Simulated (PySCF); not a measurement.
**At²⁺: excitation energy**

At²⁺ [Xe] 4f14 5d10 6s2 6p3 (4S) → At²⁺ [Xe] 4f14 5d10 6s1 6p4 (4P), as a difference of total energies. All numbers are calculated (PySCF 2.14, scalar relativity by spin-free X2C-1e, in aug-cc-pVQZ-DK3 (10s9p7d4f2g, 118 functions)). Correlated levels: valence: [Xe] 4f14 5d10 frozen. The calculations carry no spin-orbit coupling.

```csv
method,excitation energy (eV)
UHF,13.631
MP2 (valence),13.444
SCS-MP2 (valence),13.405
CCSD (valence),12.757
CCSD(T) (valence),12.524
```

**Question.** How much does correlation contribute at CCSD(T) (valence)?

**Answer.** 12.524 − (13.631) = -1.107 eV, measured against UHF.

Spin-orbit coupling is strong in these open shells (close to jj coupling). The scalar numbers leave it out and a first-order estimate fails, so it can dominate the gap to the real levels.

The coupled-cluster amplitudes are large for the upper state (T1 above 0.03 or a double amplitude above 0.15), so a single reference is strained.
